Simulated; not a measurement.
Two isomers of C2H6O2Si2: A = `O=CC1([SiH3])O[SiH2]1`, B = `O[SiH2]C#C[SiH2]O`.

Program: an electronic-structure code. Geometries: PBE0-D4/def2-TZVP. ΔE: electronic, gas phase. CCSD(T)/CBS adds triple-zeta CCSD(T) − MP2 to the extrapolated MP2 energy (def2 sets, frozen cores). Functionals use def2-TZVPP. B3LYP here is the variant with VWN-RPA as its local correlation; programs differ in this. One conformer a species, not always the lowest.

A:

Z-matrix (Å, degrees):
```
C
C 1 1.473
O 1 1.488 2 113.3
Si 1 1.885 2 117.3 3 -139.7
Si 1 1.831 2 117.3 3 65.5
O 2 1.205 1 123.6 3 167.2
H 2 1.112 1 114.4 3 -12.4
H 4 1.486 1 106.8 2 177.5
H 4 1.484 1 110.3 2 58.3
H 4 1.482 1 109.9 2 -63.7
H 5 1.476 1 121.1 2 -1.7
H 5 1.475 1 120.2 2 155.2
```

B:

```xyz
12

O     1.860    2.511    1.001
Si    1.963    1.457   -0.252
C     0.611    0.223   -0.196
C    -0.276   -0.605   -0.138
Si   -1.627   -1.840   -0.083
O    -3.075   -1.126    0.211
H     1.807    2.152    1.887
H     3.238    0.696   -0.240
H     1.847    2.268   -1.481
H    -1.608   -2.554   -1.385
H    -1.398   -2.779    1.034
H    -3.342   -0.402   -0.357
```

(1) Which isomer does CCSD(T)/CBS put lower? Give the gap. (Estimate.)

(2) Give E(B) − E(A) in kJ/mol with r2SCAN-D4, ωB97M-V, B3LYP-D4, PBE-D4, MP2/def2-TZVPP, PBE0-D4, B3LYP. (Estimate.)

Largest T1 diagnostic: 0.016.

## Answers

(1) The calculation gave: B, by 263.7 kJ/mol.

(2) The calculation gave: r2SCAN-D4 -225.8, ωB97M-V -240.8, B3LYP-D4 -239.2, PBE-D4 -196.3, MP2/def2-TZVPP -271.0, PBE0-D4 -215.2, B3LYP -249.3. None reverses the order clearly.

From PBE to PBE0 (25 % exact exchange), in def2-TZVPP and without D4, E(B) − E(A) moves by −17.9 kJ/mol. In def2-TZVPP, CCSD(T) changes the Hartree–Fock value by +40.4 kJ/mol (the triples alone add +8.4 kJ/mol) and MP2 changes it by +24.5 kJ/mol.

Wall-clock times of runs on species here (12 atoms): PBE-D4/def2-TZVPP single point (2 runs), 3.6 to 4.1 s each; r2SCAN-D4/def2-TZVPP single point (2 runs), 6.5 to 8 s each; B3LYP-D4/def2-TZVPP single point (2 runs), 8 to 9 s each; wB97M-V/def2-TZVPP single point (2 runs), 19 to 20 s each; PBE0-D4/def2-TZVP relaxation (2 runs), 76 s to 1.8 min each; CCSD(T)/def2-TZVPP single point (2 runs), 7 to 7.3 min each. They ran on 4 threads of Arm Neoverse V1 (where recorded). Some hosts were shared with other jobs. The program was a development build.
